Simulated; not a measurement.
Reactions of C2H8BNO (`BNCOC`).

Program: an electronic-structure code. Geometries: PBE0-D4/def2-TZVP. ΔE: electronic, gas phase. CCSD(T)/CBS is the MP2 limit (def2-TZVPP, def2-QZVPP) plus CCSD(T) − MP2 in def2-TZVPP, frozen cores. This one scheme is used for every species. Double bonds are as drawn, so ΔE can hold a change between cis and trans. DFT in def2-TZVPP. For Ge outer-core shells are correlated without core-valence functions, which leaves a few kJ/mol of doubt a bond. Scalar relativity is left out up to krypton. One conformer a species, not always the lowest.

```tsv
reaction	CCSD(T)/CBS(def2) (kJ/mol)
`BNCOC` + `CCBO` → `BCCBO` + `COCN`	148
`BNCOC` + `CCN` → `BNCC` + `COCN`	-13
`BNCOC` + `O[SiH2][GeH2][F]` → `BO[SiH2][GeH2][F]` + `COCN`	11
`BNCOC` + `COB(F)S` → `BOB(F)S` + `CNCOC`	6
`BNCOC` + trimethylsilane → `B[SiH](C)C` + `CNCOC`	246
`BNCOC` + `C=C(O)[SiH3]` → `BOC(=C)[SiH3]` + `COCN`	2
`BNCOC` + H₂S → `COCS` + `BN`	?
`BNCOC` + `N=C(F)S` → `B/N=C(/F)S` + `COCN`	?
`BNCOC` + `O[Si](F)(F)F` → `CO[Si](F)(F)F` + `BNCO`	?
`BNCOC` + `CC(=N)O` → `C/N=C(\C)O` + `BNCO`	-16
```

(1) Fill in the missing values. (Estimate.)

Largest T1 diagnostic: 0.015, for `B/N=C(/F)S`.

Results:

(1) The calculation gave: `BNCOC` + H₂S → `COCS` + `BN`: -7.5 kJ/mol; `BNCOC` + `N=C(F)S` → `B/N=C(/F)S` + `COCN`: +34.2 kJ/mol; `BNCOC` + `O[Si](F)(F)F` → `CO[Si](F)(F)F` + `BNCO`: +7.3 kJ/mol.

Wall-clock times of runs on species here (3 to 14 atoms): PBE0-D4/def2-TZVPP single point (25 runs), 0.25 to 5.5 s each; PBE0-D4/def2-TZVP vibrational analysis (16 runs), 2.9 s to 4.1 min each. They ran on 2 to 4 threads of various AMD EPYC, Arm Neoverse and Intel Xeon processors (where recorded). Some hosts were shared, and the program was a development build.
